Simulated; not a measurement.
Program: an electronic-structure code. Geometries: PBE0-D4/def2-TZVP. ΔE: electronic, gas phase. CBS: MP2 limit from def2 TZ/QZ plus the TZ coupled-cluster correction, frozen cores. This one scheme is used for every species, atoms too. Functionals use def2-TZVPP. No spin–orbit coupling; open shells (•) take unrestricted orbitals. Spin–orbit coupling would lower the free atoms: a little for F. def2 core potentials past Kr. For Sn outer-core shells are correlated without core-valence functions, so the limit isn't a true one: a few kJ/mol of doubt a bond, and 10 to 20 or more in all where bonds break to atoms. Each species was taken in one conformer, which may not be the lowest.

Reaction (hydrogen abstraction from the Sn–H bond): `C=[CH][SnH2][Cl]` + F• → `C=[CH][SnH][Cl]`• + H–F

```
  level  ΔE (eV)
PBE0-D4    -2.72
   BLYP    -2.96
```

Question: What does CCSD(T)/CBS give? (Estimate.)

Answer: Computed: -2.74 eV. The listed levels differ from it by 0.02, -0.22 eV.

Largest T1 diagnostic among the species: 0.019.

From PBE to PBE0 (25 % exact exchange), in def2-TZVPP and without D4, ΔE moves by +0.30 eV. In def2-TZVPP, CCSD(T) changes the Hartree–Fock value by −1.00 eV (the triples alone add −0.08 eV) and MP2 changes it by −1.23 eV.

CCSD(T)/CBS has its own doubt, a few kJ/mol and more with outer-core shells, so smaller differences from it don't rank the levels.

Wall times of runs on species here (2 to 9 atoms): PBE0-D4/def2-TZVPP single point (3 runs), 0.15 to 4.7 s each; PBE0-D4/def2-TZVP vibrational analysis (3 runs), 1.2 to 96 s each. They ran on 2 to 4 threads of Arm Neoverse V2 or Intel Xeon Platinum 8488C (where recorded). Some hosts were shared, and the program was a development build.
